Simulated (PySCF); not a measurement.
# At⁺: excitation energy

At⁺ [Xe] 4f14 5d10 6s2 6p4 (3P) → At⁺ [Xe] 4f14 5d10 6s1 6p5 (3P), as a difference of total energies. Calculation: PySCF 2.14, in x2c-TZVPPall with one added diffuse shell each of s, p, d, f type (12s8p7d4f, 99 functions); scalar relativity by spin-free X2C-1e. Correlated levels: valence and next inner shell: [Kr] 4d10 4f14 frozen. The calculations carry no spin-orbit coupling.

| method | excitation energy (cm⁻¹) |
| --- | --- |
| UHF | 114900 |
| MP2 (valence and next inner shell) | 107290 |
| SCS-MP2 (valence and next inner shell) | 106160 |
| CCSD (valence and next inner shell) | 100760 |
| CCSD(T) (valence and next inner shell) | 89076 |

Spin-orbit coupling is strong in these open shells (close to jj coupling). The scalar numbers leave it out and a first-order estimate fails, so it can dominate the gap to the real levels.

The coupled-cluster amplitudes are large for the upper state (T1 above 0.03 or a double amplitude above 0.15), so a single reference is strained.
